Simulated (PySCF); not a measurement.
Level of theory: PBE-D3(BJ)/def2-TZVP // PBE0-D4/def2-TZVP in PySCF. Gas-phase values, no solvent. One relaxed conformer stands for a flexible species; it need not be the lowest. Delta-SCF ions had no search for a lower state. Excitations are Tamm–Dancoff values on a coarser integration grid. The basis has no diffuse functions, so Rydberg states are missing or too high.

Reference species (SMILES): `C#CCN` (neutral, multiplicity 1).

```json
{
 "vertical ionisation energy (Delta-SCF)": "9.31 eV",
 "HOMO–LUMO gap": "5.52 eV",
 "HOMO": "-5.79 eV",
 "T1 excitation (TDA)": "5.15 eV"
}
```

Changed species: `C(#CC)N`.

### Question
Predict the effect on the vertical ionisation energy (Delta-SCF), HOMO–LUMO gap, HOMO and T1 excitation (TDA).

### Answer
the vertical ionisation energy (Delta-SCF) drops by 1.11 eV, to 8.20 eV; the HOMO–LUMO gap decreases by 0.58 eV, to 4.94 eV; the HOMO increases by 0.98 eV, to -4.81 eV; the T1 excitation (TDA) falls by 0.35 eV, to 4.80 eV.
